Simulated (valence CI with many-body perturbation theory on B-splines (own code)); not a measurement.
Which ion has this spectrum?

A relativistic CI+MBPT calculation for an atom or ion with 49 electrons gives these levels (cm⁻¹):

```tsv
J	Parity	E	g
9/2	odd	0	0.82
3/2	odd	70833	0.80
5/2	odd	117000	0.81
11/2	odd	209248	0.98
9/2	odd	245611	0.99
13/2	odd	271489	1.00
5/2	odd	273073	1.00
3/2	odd	275742	1.25
7/2	odd	276526	0.98
15/2	odd	304320	1.01
7/2	odd	309394	1.06
5/2	odd	329677	1.08
1/2	odd	329714	0.22
3/2	odd	330730	1.04
```

The energies are calculated, and their last digits are not significant.

Q: Which is it?
A. Md52+
B. Sg57+
C. Lr54+
D. No53+

A: C. Lr54+, ground level (4f5/2^3) J=9/2.

Timing: the run behind this needed 97 s of wall time on one thread of Arm Neoverse V1. The host was shared with other jobs.
